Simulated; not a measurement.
Calculated with an electronic-structure code (gas phase, PBE0-D4/def2-TZVP geometries, no zero-point term in ΔE). CCSD(T)/CBS is the MP2 limit (def2-TZVPP, def2-QZVPP) plus CCSD(T) − MP2 in def2-TZVPP, frozen cores. DFT in def2-TZVPP. Scalar relativity is left out up to krypton. One conformer a species, not always the lowest.

Reaction (formal exchange of groups at a B–Zn bond): `C[SiH2][BH][ZnH]` + `NCN` → `C[SiH2]BN` + `N[CH2][ZnH]`

`C[SiH2][BH][ZnH]`:

Cartesian coordinates in Å:
```
C 0.567 -0.940 1.284
Si -0.965 -0.246 0.448
B -0.678 0.631 -1.328
Zn 1.122 1.421 -1.993
H 0.988 -1.763 0.701
H 0.337 -1.319 2.281
H 1.337 -0.170 1.382
H -1.494 0.899 1.265
H -2.033 -1.290 0.436
H -1.664 0.774 -2.001
H 2.484 2.003 -2.476
```

`NCN`:

Cartesian coordinates in Å:
```
N 0.958 0.091 0.933
C 0.345 0.101 -0.370
N -1.113 0.078 -0.330
H 0.512 0.785 1.521
H 0.833 -0.807 1.384
H 0.783 -0.731 -0.940
H 0.635 1.023 -0.882
H -1.503 0.302 -1.239
H -1.453 -0.843 -0.079
```

`C[SiH2]BN`:

Cartesian coordinates in Å:
```
C -1.504 1.283 -0.422
Si -0.547 -0.327 -0.606
B 0.748 -0.634 0.909
N 2.095 -0.860 0.664
H -0.826 2.140 -0.419
H -2.215 1.415 -1.239
H -2.060 1.291 0.518
H 0.174 -0.318 -1.920
H -1.524 -1.457 -0.674
H 0.396 -0.627 2.058
H 2.771 -1.022 1.393
H 2.491 -0.885 -0.261
```

`N[CH2][ZnH]`:

Cartesian coordinates in Å:
```
N -0.981 0.378 0.664
C 0.411 0.037 0.352
Zn 0.625 -0.262 -1.576
H -1.597 -0.404 0.483
H -1.091 0.606 1.645
H 0.823 -0.790 0.950
H 1.033 0.910 0.580
H 0.777 -0.476 -3.099
```

CCSD(T)/CBS gives -181.9 kJ/mol.

**Question.** Another level gave -183.8 kJ/mol. Which?
A. PBE0-D4/def2-TZVPP
B. MP2/def2-TZVPP
C. HF/def2-TZVPP
D. ωB97M-V/def2-TZVPP

**Answer.** D. ωB97M-V -183.8, PBE0-D4 -179.1, HF/def2-TZVPP -166.3, MP2/def2-TZVPP -192.0 kJ/mol.

Largest T1 diagnostic among the species: 0.014.

In def2-TZVPP, CCSD(T) changes the Hartree–Fock value by −15.0 kJ/mol (the triples alone add −2.6 kJ/mol) and MP2 changes it by −25.7 kJ/mol.

CCSD(T)/CBS has its own doubt, a few kJ/mol, so smaller differences from it don't rank the levels.

Wall-clock times of runs on species here (8 to 12 atoms): PBE0-D4/def2-TZVPP single point (4 runs), 1.9 to 4.2 s each on 2 to 4 threads; B97M-V/def2-TZVPP single point (3 runs), 7.5 to 15 s each on 2 threads; wB97M-V/def2-TZVPP single point (4 runs), 8 to 17 s each on 2 to 4 threads; PBE0-D4/def2-TZVP relaxation (4 runs), 14 to 51 s each on 2 to 4 threads; PBE0-D4/def2-TZVP vibrational analysis (3 runs), 65 s to 3.2 min each on 2 threads; CCSD(T)/def2-TZVPP single point (2 runs), 33 s to 10 min each on 2 threads. They ran on Arm Neoverse V1 or Arm Neoverse V2. The hosts were shared, and the program was a development build.
